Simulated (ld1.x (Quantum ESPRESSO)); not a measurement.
neodymium (Nd): TM pseudisation with PBE, fully relativistic reference atom.

| Property | Result |
| --- | --- |
| Element | Nd (Z = 60) |
| Generator | ld1.x (Quantum ESPRESSO) 7.5 |
| Type | norm-conserving Troullier–Martins (Kleinman–Bylander form) |
| Functional | PBE |
| Relativity | fully relativistic |
| Frozen core | [Kr] 4d10 |
| Valence charge | 14 |
| Reference configuration | 4f4 5s2 5p6 5d0 6s1.5 6p0 (charge +0.5) |
| Partial waves | 5s (bound): rc 2.25 bohr; 5p (bound): rc 1.50 bohr; 5d (bound, empty): rc 3.05 bohr; 4f (bound): rc 1.65 bohr |
| Local potential | all-electron potential smoothed inside 1.30 bohr (lloc = -1) |
| Core correction | Bessel-smoothed model core, default radius (core density twice the valence density) |

Open shells are filled in proportion to 2j + 1 (rel_dist='average').

Occupied shells without a wave of their own: 6s. They enter only through the test configuration that unscreens the potential, and ld1.x also counts them in the model core charge.

All-electron outer shells of the reference configuration (PBE, scalar-relativistic, ld1.x):

```
shell  level (eV)  outermost node (bohr)  outermost maximum (bohr)
   4p     -228.76                   0.32                      0.59
   4d     -119.47                   0.29                      0.62
   5s      -43.30                   0.72                      1.32
   5p      -24.93                   0.77                      1.50
   6s       -5.78                   1.77                      3.69
   4f       -4.56                      –                      0.67
   5d       -4.49                   0.88                      2.21
   6p       -3.16                   2.12                      4.74
```

Q: Does the generator finish with these settings?

A: No. ld1.x (Quantum ESPRESSO) 7.5 stopped with "run_pseudo: Errors in PS-KS equation": the pseudo-atom solver did not find the valence states with the expected number of nodes, which is the usual sign of a ghost state. Before that it printed "Warning: n=2, l=0 expected 1 nodes, found 2".

Timing: the run behind this lasted 2.1 s of wall time on one thread (processor not recorded).
